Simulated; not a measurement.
Reactions of `CB[SiH2]O`.

Gas-phase electronic energies from the program, PBE0-D4/def2-TZVP geometries. CCSD(T)/CBS is the MP2 limit (def2-TZVPP, def2-QZVPP) plus CCSD(T) − MP2 in def2-TZVPP, frozen cores. This one scheme is used for every species. DFT in def2-TZVPP. Elements past krypton have def2 core potentials. For Ge, In, Sn outer-core shells are correlated without core-valence functions, which leaves a few kJ/mol of doubt a bond. Scalar relativity is left out up to krypton. Each species was taken in one conformer, which may not be the lowest. Close contacts that the SMILES don't draw, and that count in the energies: H···Al 1.95 Å in `CB[NH][AlH2]`.

```tsv
reaction	CCSD(T)/CBS(def2) (eV)
`CB[SiH2]O` + `[NH2][AlH2]` → `CB[NH][AlH2]` + `O[SiH3]`	-1.50
`CB[SiH2]O` + `[NH2][GeH2][OH]` → `O[SiH2][NH][GeH2][OH]` + `BC`	-1.18
`CB[SiH2]O` + `[F][InH][SiH3]` → `[CH3][In]([F])[SiH3]` + `B[SiH2]O`	?
`CB[SiH2]O` + `CO[SiH]([SiH3])S` → `CB[SiH](O)[SiH3]` + `CO[SiH2]S`	?
`CB[SiH2]O` + `N[SiH](O)F` → `CBO[SiH](N)F` + `O[SiH3]`	-1.70
`CB[SiH2]O` + `O[SiH2]S` → `O[SiH2]O[SiH2]S` + `BC`	-1.62
`CB[SiH2]O` + `N[Si](O)(F)F` → `O[SiH2]N[Si](O)(F)F` + `BC`	-1.04
`CB[SiH2]O` + `[CH3][SnH3]` → `[CH3][SnH2][SiH2]O` + `BC`	-0.45
`CB[SiH2]O` + `C[SiH2]F` → `CB[SiH](C)F` + `O[SiH3]`	?
`CB[SiH2]O` + `CB(O)S` → `COB(C)S` + `B[SiH2]O`	1.03
```

(1) Fill in the missing values. (Estimate.)

Largest T1 diagnostic: 0.016, for `[F][InH][SiH3]`.

## Answers

(1) The program gave: `CB[SiH2]O` + `[F][InH][SiH3]` → `[CH3][In]([F])[SiH3]` + `B[SiH2]O`: +0.17 eV; `CB[SiH2]O` + `CO[SiH]([SiH3])S` → `CB[SiH](O)[SiH3]` + `CO[SiH2]S`: +0.07 eV; `CB[SiH2]O` + `C[SiH2]F` → `CB[SiH](C)F` + `O[SiH3]`: +0.02 eV.

Wall times of runs on species here (6 to 14 atoms): PBE0-D4/def2-TZVPP single point (25 runs), 0.95 to 14 s each on 2 to 4 threads, plus one NVIDIA H100 GPU for 3 of the runs; PBE0-D4/def2-TZVP vibrational analysis (19 runs), 22 s to 10 min each on 2 to 4 threads, plus one NVIDIA H100 GPU for one of the runs. They ran on various AMD EPYC, Arm Neoverse and Intel Xeon processors (where recorded). Some hosts and some GPUs were shared, so the times are rough. The program was a development build.
